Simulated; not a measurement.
# Reading a saddle point

A first-order saddle point of C₂H₈OSi, singlet, PBE0-D4/def2-TZVP, with one imaginary mode of 1861i cm⁻¹:

```json
{"atom": "Si1", "x (Å)": "0.3253", "y (Å)": "0.8149", "z (Å)": "1.7957"}
{"atom": "O2", "x (Å)": "0.7613", "y (Å)": "0.1792", "z (Å)": "0.3480"}
{"atom": "C3", "x (Å)": "-0.2584", "y (Å)": "-1.0951", "z (Å)": "-0.7437"}
{"atom": "C4", "x (Å)": "-0.2867", "y (Å)": "-0.2294", "z (Å)": "-1.8425"}
{"atom": "H5", "x (Å)": "0.3619", "y (Å)": "0.4491", "z (Å)": "-0.8809"}
{"atom": "H6", "x (Å)": "-1.1527", "y (Å)": "1.0395", "z (Å)": "1.8599"}
{"atom": "H7", "x (Å)": "1.0012", "y (Å)": "2.1220", "z (Å)": "2.0202"}
{"atom": "H8", "x (Å)": "0.6808", "y (Å)": "-0.1073", "z (Å)": "2.9106"}
{"atom": "H9", "x (Å)": "0.4919", "y (Å)": "-1.8693", "z (Å)": "-0.6502"}
{"atom": "H10", "x (Å)": "-1.1086", "y (Å)": "-1.1800", "z (Å)": "-0.0768"}
{"atom": "H11", "x (Å)": "0.3959", "y (Å)": "-0.4081", "z (Å)": "-2.6649"}
{"atom": "H12", "x (Å)": "-1.2120", "y (Å)": "0.2844", "z (Å)": "-2.0755"}
```

Program: an electronic-structure code. Basis: def2-TZVPP and def2-QZVPP. Cores are frozen in the correlated methods. Extrapolation: Hartree–Fock as exp(−7.88 √X), correlation as X^−2.97.

(1) Which contacts change along the imaginary mode, and what lies on either side? (A judgement: the text doesn't fix the answer.)

(2) Which side is lower, and how far does the saddle lie above each? (An estimate is asked for; the value comes from the calculation.)

T1 diagnostic: at most 0.020.

Results:

(1) The calculation gives: The step is C₂H₈OSi (CCO[SiH3]) → SiH₄O ([OH][SiH3]) + C₂H₄ (C=C), with the molecules in contact on both sides. Shortening one way: O2–H5; lengthening the same way: O2–C3, C4–H5.
```json
{"pair": "O2–H5", "one side (Å)": "2.65", "saddle (Å)": "1.32", "other side (Å)": "0.96"}
{"pair": "O2–C3", "one side (Å)": "1.42", "saddle (Å)": "1.96", "other side (Å)": "3.31"}
{"pair": "C4–H5", "one side (Å)": "1.09", "saddle (Å)": "1.34", "other side (Å)": "2.38"}
```

(2) Computed: The side with O2–C3, C4–H5 short is lower by 11.95 kcal/mol; the saddle lies 68.82 kcal/mol above it and 56.87 kcal/mol above the other (CCSD(T) at an estimated basis limit (MP2 extrapolated from triple and quadruple zeta, plus CCSD(T) − MP2 in triple zeta); electronic energies).

Labels in which every atom is bracketed show which atoms are joined, not bond orders.

For scale, one of the runs: CCSD(T)/def2-TZVPP, 247 basis functions, launched by `dft run in.yaml --threads 4 --pin off --events-out ev --progress --plain --max-ram 9574MiB`. The run took 2.1 min on 4 CPU threads of an Arm Neoverse V1 (shared host), with 5.1 GiB of host memory at its peak.
